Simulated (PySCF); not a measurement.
## Peak assignment

Geometry:
```csv
atom,x (Å),y (Å),z (Å)
C1,3.424,-0.256,0.307
Si2,1.810,0.621,-0.145
C3,0.390,-0.561,0.209
N4,0.542,-1.767,0.683
O5,-0.681,-2.335,0.815
C6,-1.614,-1.459,0.412
C7,-0.999,-0.307,0.013
O8,-1.508,0.834,-0.462
Si9,-3.050,1.282,-0.743
H10,4.284,0.380,0.125
H11,3.548,-1.165,-0.274
H12,3.431,-0.541,1.354
H13,1.749,0.971,-1.571
H14,1.592,1.828,0.664
H15,-2.640,-1.764,0.457
H16,-3.670,0.386,-1.720
H17,-2.791,2.622,-1.239
H18,-3.827,1.238,0.498
```

Theory: GFN2-xTB geometry, σ from GIAO-PBE0/pcSseg-1, in PySCF 2.14 (non-relativistic, fast rotation and ring inversion assumed for equivalent nuclei, gas phase, one computed conformer).

Shifts are taken against calculated references (same method and geometry level): 13C, 1H against TMS.

Q: Assign these signals to the numbered atoms. 13C{1H} NMR (computed): δ 155.5, 153.9, 145.2, -9.6.

A: 
| δ (ppm) | atoms | environment | reason |
| --- | --- | --- | --- |
| 155.5 | C3 | substituted aromatic carbon next to a ring nitrogen | – |
| 153.9 | C7 | aromatic carbon bearing oxygen | the electronegative substituent deshields the carbon that carries it |
| 145.2 | C6 | aromatic CH next to the ring oxygen | – |
| -9.6 | C1 | methyl carbon bonded to Si | an electropositive neighbour leaves it electron-rich and shielded |

C3 and C7 lie closer than the usual error of such a calculation, so a measured spectrum could show them in the other order.

Q: Assign these signals to the numbered atoms. 1H NMR (600 MHz, computed): δ 8.33 (s, 1H), 5.12 (s, 3H), 4.84 (q, 2H), 0.59 (t, 3H).

A: 
| δ (ppm) | atoms | environment | reason |
| --- | --- | --- | --- |
| 8.33 | H15 | hydrogen on an aromatic CH next to the ring oxygen | it sits in the deshielding region of the aromatic ring current |
| 5.12 | H16/H17/H18 | hydrogen on a silicon bonded to O | – |
| 4.84 | H13/H14 | hydrogen on a silicon bonded to 2 C | – |
| 0.59 | H10/H11/H12 | hydrogen on a methyl carbon bonded to Si | an electropositive neighbour shields it, as in TMS itself |

Shifts are as computed. Against solution values, carbons near 30 ppm lie about +3 ppm off and those near 130 ppm about +5 ppm. Of 1309 compounds with measured shifts, 239 miss one by over three times the rms of a fit or turn the order of signals round; such compounds aren't used in these exercises. No couplings were computed; multiplicities are counted from neighbouring protons, with m where these are inequivalent, close in shift, in a saturated or five-membered ring or joined by F or P, and br s for small geminal =CH2 splittings.

Time and hardware: the PBE0/pcSseg-1 NMR shielding run behind this (18 atoms in its input) took 77 s (wall time) on one thread of Arm Neoverse N1, with a peak memory of 0.95 GiB. The host was shared with other jobs, which can slow a run.
